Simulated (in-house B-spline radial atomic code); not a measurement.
RPA and G0W0 for No⁺, [Rn] 5f14 7s1, highest spin, as one setting changes: the share of exact exchange in the PBE hybrid start. A dash marks a level of low quasi-particle weight. Computed with a B-spline radial code for spherical atoms: all electrons, scalar-relativistic (spin-free one-electron X2C), finite nucleus, each spin shell either full or empty, empty states to l = 9 with an (l + 1/2)⁻⁴ tail; G0W0 by contour deformation at full frequency.

Without the two-electron picture change, the correlation of inner shells comes somewhat too large for so heavy an element.

RPA overbinds a lone outer s electron by self-correlation, and G0W0 tends to as well.

```tsv
share of exact exchange in the PBE hybrid start	mean-field level (eV)	G0W0 level (eV)	RPA correlation (Eh)
0	-10.049	7s up -13.234	-9.9103
0.1	-10.275	7s up -13.203	-9.8382
0.2	-10.501	7s up -13.166	-9.7687
0.3	-10.725	7s up -13.127	-9.7014
0.4	-10.948	7s up -13.086	-9.6362
0.5	-11.170	7s up -13.044	-9.573
0.6	-11.391	7s up -13.002	-9.5114
0.7	?	?	?
0.8	?	?	?
0.9	-12.045	7s up -12.878	-9.3359
1	-12.259	7s up -12.838	-9.2802
```

Question: What belongs in the row for 0.8?

Answer: mean-field level (eV): -11.828; G0W0 level (eV): 7s up -12.919; RPA correlation (Eh): -9.393.

Question: What belongs in the row for 0.7?

Answer: mean-field level (eV): -11.610; G0W0 level (eV): 7s up -12.960; RPA correlation (Eh): -9.4514.

Timing: 10 timed runs behind this needed 27 to 36 s of wall time each (median 32 s), on one thread (processor not recorded).
